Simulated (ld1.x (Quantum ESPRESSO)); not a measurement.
# Fe: ultrasoft pseudisation with PBE, scalar-relativistic reference atom.

```json
{"Element": "Fe (Z = 26)", "Generator": "ld1.x (Quantum ESPRESSO) 7.5", "Type": "ultrasoft", "Functional": "PBE", "Relativity": "scalar-relativistic", "Frozen core": "[Ne]", "Valence charge": "16", "Reference configuration": "3s2 3p6 3d6 4s1 4p0 (charge +1)", "Partial waves": "3s (bound): rcut 1.15, rcutus 1.30 bohr; 4s (bound): rcut 1.15, rcutus 1.30 bohr; 3p (bound): rcut 1.30, rcutus 1.75 bohr; 4p (bound, empty): rcut 1.30, rcutus 1.75 bohr; 3d (bound): rcut 1.00, rcutus 1.35 bohr; 3d channel at 0.7 Ry: rcut 1.00, rcutus 1.35 bohr", "Local potential": "all-electron potential smoothed inside 1.70 bohr (lloc = -1)", "Core correction": "a·sin(br)/r model core inside 0.95 bohr", "Augmentation charge": "PSQ, radius 1.00 bohr"}
```

Q: Does the generator finish with these settings?

A: Yes, a potential is produced and its reference levels are reproduced.

Q: Estimate the cutoffs (Ry, on a coarse ladder) from which the occupation-weighted sum of valence levels, in a spherical-Bessel basis at the reference potential, stays within 10 and 1 mRy of its value at 400 Ry.

A: 60 Ry and 100 Ry.

Q: What does a ghost test show?

A: No extra level below or beside the all-electron valence levels (s, p, d, f tested).

Q: Is the overlap operator S = 1 + Σ q|β⟩⟨β| positive definite (Bessel basis up to 400 Ry)?

A: Yes: its lowest eigenvalue is 0.10 (p channel).

Q: Which valence shell sets the plane-wave cutoff?

A: 3d: its level needs 70 Ry to come within 1 mRy, against 50 Ry for 4s.

Its largest configuration-test error is +32 meV (3s2 3p6 3d6 4s0 4p0). Test run stopped at test 3 of 7 (negative rho).

Run time: the run behind this took 1.8 s on one thread (processor not recorded).
